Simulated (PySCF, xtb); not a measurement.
B(H)(F)2(HOMe) (CH5BF2O), SMILES CO.FBF (of its parts, which are bonded in the computed structure), neutral, multiplicity 1.

xtb 6.7.1 with GFN2-xTB at its own geometry gives an orbital gap of 9.35 eV and a dipole moment of 5.12 D.

The structure is a stationary point at PBE0-D3(BJ)/def2-SVP. The structure was generated by enumeration; whether it is a known compound was not checked.

Q: What does HF/def2-TZVP (PySCF) give? (Estimate from the structure and the level; the computed values follow.)

A: gap 16.00 eV (levels -13.02 and 2.98 eV), dipole 4.94 D.
